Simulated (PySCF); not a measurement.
The numbers below are computed, except where a source is named.
CH11GeSi3

The system: CH11GeSi3, a small molecule (built as: Ge site whose three back bonds go to SiH3, SiH3, CH2SiH3); neutral, doublet. The structure, one conformer, was relaxed in the gas phase by PBE0-D3(BJ)/def2-SVP. No frequency run checks that it is a minimum.

SMILES: [SiH3][CH2][Ge]([SiH3])[SiH3]

```tsv
atom	x (Å)	y (Å)	z (Å)
Ge1	-0.825	0.727	-0.398
Si2	-1.032	1.185	1.931
Si3	1.048	1.739	-1.469
C4	-0.903	-1.212	-0.762
Si5	0.545	-2.123	0.026
H6	-1.358	2.631	2.127
H7	-2.145	0.355	2.490
H8	0.220	0.876	2.693
H9	2.344	1.409	-0.795
H10	1.113	1.258	-2.884
H11	0.879	3.224	-1.466
H12	-1.852	-1.610	-0.367
H13	-0.896	-1.369	-1.853
H14	1.835	-1.593	-0.514
H15	0.487	-3.596	-0.242
H16	0.531	-1.911	1.507
```

EPR values by unrestricted B3LYP, IGLO-III on C Si, def2-TZVP-core on Ge, pcH-1 on H (-core: s and p functions uncontracted, three tight s functions added).

Problem. Predict g and the largest hyperfine couplings. Where does the spin sit?

Solution. g = 2.0019, 2.0226, 2.0325. The spin sits on Ge1 (85 %, bonded to 1 C + 2 Si) by Mulliken populations.
| atom | isotope | isotropic (MHz) | dipolar, principal values (MHz) |
| --- | --- | --- | --- |
| Ge1 | 73Ge | -131.9 | -63.2, 31.6, 31.7 |
| H9 | 1H | 69.2 | -2.3, -0.1, 2.4 |
| H8 | 1H | 69.1 | -2.3, -0.1, 2.4 |
| Si5 | 29Si | -54.2 | -7.0, 2.8, 4.2 |
| Si2 | 29Si | -24.4 | -8.8, 3.0, 5.9 |
| Si3 | 29Si | -24.1 | -8.8, 2.9, 5.9 |

Problem. How do the isotropic couplings move with BHandHLYP?

Solution. Ge1 -131.9 to -150.6 MHz, H9 69.2 to 66.6 MHz, H8 69.1 to 66.4 MHz, Si5 -54.2 to -51.0 MHz.

Hyperfine couplings lack scalar relativity, which matters from Cu on.

Run times: of two timed runs behind this (inputs of 16 atoms), the shorter needed 3.9 min of wall time and the longer 4.3 min, on one thread of Arm Neoverse V1. The hosts were shared with other jobs.
